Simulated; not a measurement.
Results of a calculation; reference values are marked as such.
Sn2+, configuration [Kr] 4d10 5s2. Level of theory: Dirac Kohn-Sham, BP86, spin-unpolarised, spherical densities, point nucleus (a radial shooting solver on a logarithmic mesh with Libxc functionals).

Normalised radial functions P(r) = r R(r) (large component), r in bohr:

| r | 4p1/2 |
|---|---|
| 0.001005 | 0.0025 |
| 0.00133 | 0.0035 |
| 0.001759 | 0.0051 |
| 0.002328 | 0.0075 |
| 0.003105 | 0.0114 |
| 0.004108 | 0.0172 |
| 0.005436 | 0.0263 |
| 0.007192 | 0.0402 |
| 0.009517 | 0.0616 |
| 0.01259 | 0.0935 |
| 0.01666 | 0.1394 |
| 0.02222 | 0.2043 |
| 0.0294 | 0.2836 |
| 0.0389 | 0.3693 |
| 0.05147 | 0.4366 |
| 0.0681 | 0.4417 |
| 0.09011 | 0.3289 |
| 0.1192 | 0.0637 |
| 0.159 | -0.3209 |
| 0.2104 | -0.6307 |
| 0.2784 | -0.6301 |
| 0.3683 | -0.1825 |
| 0.4874 | 0.5444 |
| 0.6449 | 1.1214 |
| 0.8532 | 1.2031 |
| 1.138 | 0.8389 |
| 1.506 | 0.4037 |
| 1.992 | 0.1299 |
| 2.636 | 0.0259 |
| 3.488 | 0.0028 |
| 4.615 | 0.0001 |
| 6.106 | 0.0000 |

4p1/2: eigenvalue -112.46 eV, 2 radial nodes at r = 0.126, 0.397 bohr, <r> = 0.865 bohr, 90 % of the charge inside 1.27 bohr.

The run behind this took 0.18 s (wall time) on one thread (processor not recorded).
